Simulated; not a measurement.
Problem. Isoelectronic series with 9 electrons, all held in the configuration [He] 2s2 2p5, which need not be the ground one along the series. All-electron calculation, scalar-relativistic Kohn-Sham, r2SCAN, spin-polarised, spherical densities, finite nucleus; open shells are filled with parallel spins first (spin-orbit coupling, left out, can overturn this in heavy ions); meta-GGA in the generalised Kohn-Sham scheme; Fermi nuclear charge, rms radius of each element as measured or else 0.836 A^(1/3) + 0.57 fm. Program: a radial shooting solver on a logarithmic mesh with Libxc functionals. Total energies (hartree) and mean radii <r> (bohr) (* marks an orbital that is empty in some or all of the ions):

| ion | E (hartree) | 3p up* | 3s down* | 3s up* | 2p down | 2p up |
|---|---|---|---|---|---|---|
| Zr31+ | -2778.66548 | 0.3648 | 0.3804 | 0.3794 | 0.1369 | 0.1366 |
| Mo33+ | -3083.82235 | 0.3439 | 0.3587 | 0.3579 | 0.1295 | 0.1292 |
| Ru35+ | -3405.95373 | 0.3253 | 0.3393 | 0.3386 | 0.1228 | 0.1226 |
| Pd37+ | -3745.28003 | 0.3085 | 0.3218 | 0.3211 | 0.1167 | 0.1165 |
| Cd39+ | -4102.03601 | 0.2933 | 0.3059 | 0.3053 | 0.1112 | 0.1110 |
| Sn41+ | -4476.47762 | 0.2794 | 0.2913 | 0.2908 | 0.1062 | 0.1060 |
| Te43+ | -4868.87053 | 0.2668 | 0.2780 | 0.2775 | 0.1015 | 0.1014 |
| Xe45+ | -5279.51075 | 0.2552 | 0.2657 | 0.2653 | 0.09727 | 0.09712 |
| Ba47+ | -5708.7036 | 0.2445 | 0.2544 | 0.2540 | 0.09332 | 0.09318 |
| Ce49+ | -6156.7822 | 0.2347 | 0.2439 | 0.2435 | 0.08966 | 0.08953 |
| Nd51+ | -6624.0993 | 0.2255 | 0.2341 | 0.2338 | 0.08625 | 0.08613 |
| Sm53+ | -7111.0012 | 0.2170 | 0.2250 | 0.2247 | 0.08307 | 0.08296 |
| Gd55+ | -7617.9361 | 0.2091 | 0.2165 | 0.2162 | 0.08009 | 0.07999 |
| Dy57+ | -8145.3205 | 0.2017 | 0.2085 | 0.2082 | 0.07730 | 0.07721 |
| Er59+ | -8693.6287 | 0.1948 | 0.2009 | 0.2007 | 0.07468 | 0.07459 |
| Yb61+ | -9263.3314 | 0.1882 | 0.1939 | 0.1936 | 0.07221 | 0.07213 |
| Hf63+ | -9854.9838 | 0.1821 | 0.1872 | 0.1869 | 0.06988 | 0.06981 |
| Os67+ | -11106.4389 | 0.1709 | 0.1748 | 0.1746 | 0.06560 | 0.06553 |
| Pt69+ | -11767.5339 | 0.1657 | 0.1691 | 0.1689 | 0.06362 | 0.06356 |
| Hg71+ | -12453.1014 | 0.1608 | 0.1636 | 0.1635 | 0.06175 | 0.06169 |
| Pb73+ | -13163.9321 | 0.1561 | 0.1585 | 0.1583 | 0.05996 | 0.05990 |
| Po75+ | -13900.8030 | 0.1517 | 0.1535 | 0.1533 | 0.05826 | 0.05821 |

Estimate the row of W65+.

Solution. E (hartree) -10469.1598; 3p up* 0.1763; 3s down* 0.1808; 3s up* 0.1806; 2p down 0.06768; 2p up 0.06761.

Timing: 23 timed runs behind this took 0.07 to 0.09 s of wall time each (median 0.07 s), on one thread (processor not recorded).
